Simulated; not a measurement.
Species: the berkelium ion Bk+. Configuration: [Rn] 5f9 7s1 (the NIST ground configuration).

Method: non-relativistic Kohn-Sham, PBE, spin-polarised, spherical densities, point nucleus; open shells are filled with parallel spins first (spin-orbit coupling, left out, can overturn this in heavy ions); relativity is left out, which matters for an element this heavy; computed with a radial shooting solver on a logarithmic mesh with Libxc functionals.

Energy parts (Ry):
| part | energy |
|---|---|
| total | -58209.0394 |
| kinetic | 58197.9370 |
| electron-nucleus | -138082.6990 |
| Hartree | 22625.9457 |
| exchange-correlation | -950.2230 |

Orbitals (lengths in bohr, moments of r in powers of bohr; r(max) is where P^2 peaks):
orbital,occ.,eigenvalue (Ry),<1/r>,<r^2>,r(max)
1s up,1,-8241.884,96.44,0.0003244,0.01035
1s down,1,-8241.884,96.44,0.0003244,0.01035
2s up,1,-1445.038,22.92,0.004961,0.05591
2s down,1,-1445.033,22.92,0.004961,0.05591
2p up,3,-1400.657,22.97,0.003637,0.04324
2p down,3,-1400.654,22.97,0.003637,0.04324
3s up,1,-370.5579,9.069,0.02965,0.1506
3s down,1,-370.4939,9.069,0.02965,0.1506
3p up,3,-348.5901,9.037,0.02697,0.1409
3p down,3,-348.5313,9.037,0.02697,0.1409
3d up,5,-307.5437,8.995,0.02030,0.1096
3d down,5,-307.5005,8.995,0.02030,0.1096
4s up,1,-96.08979,4.151,0.1308,0.3262
4s down,1,-96.06613,4.151,0.1307,0.3262
4p up,3,-85.75496,4.078,0.1305,0.3224
4p down,3,-85.72956,4.078,0.1304,0.3224
4d up,5,-66.43387,3.936,0.1277,0.3090
4d down,5,-66.40306,3.936,0.1277,0.3091
4f up,7,-39.50955,3.719,0.1164,0.2594
4f down,7,-39.46038,3.719,0.1163,0.2595
5s up,1,-21.20306,1.957,0.5387,0.6617
5s down,1,-20.99469,1.961,0.5368,0.6608
5p up,3,-17.06936,1.868,0.5828,0.6791
5p down,3,-16.85245,1.873,0.5807,0.6781
5d up,5,-9.77218,1.669,0.7114,0.7217
5d down,5,-9.53972,1.673,0.7095,0.7201
5f up,7,-1.34047,1.191,1.497,0.8582
5f down,2,-1.11696,1.176,1.577,0.8568
6s up,1,-3.22103,0.8176,2.773,1.424
6s down,1,-3.07305,0.8052,2.842,1.436
6p up,3,-2.09428,0.7179,3.577,1.563
6p down,3,-1.97535,0.7045,3.686,1.581
7s up,1,-0.59139,0.2920,19.87,3.755

The highest occupied level is 7s up at -8.046 eV. The electron density at the nucleus is 6.6e+05 e/bohr^3. Spin moment in Bohr magnetons: 6. The density falls to 0.001 e/bohr^3 at r = 4.65 bohr. The spin density at the nucleus is 10.68 e/bohr^3 (1s 0.02, 2s -0.34, 3s -0.82, 4s 0.08, 5s -3.19, 6s 4.08, 7s 10.84). Summed over all electrons, <r^2> = 76.99 bohr^2, which gives a Langevin (diamagnetic) susceptibility term of -61 x 10^-6 cm^3/mol.

Time and hardware: the calculation behind this took 0.3 s of wall time on one thread (processor not recorded).
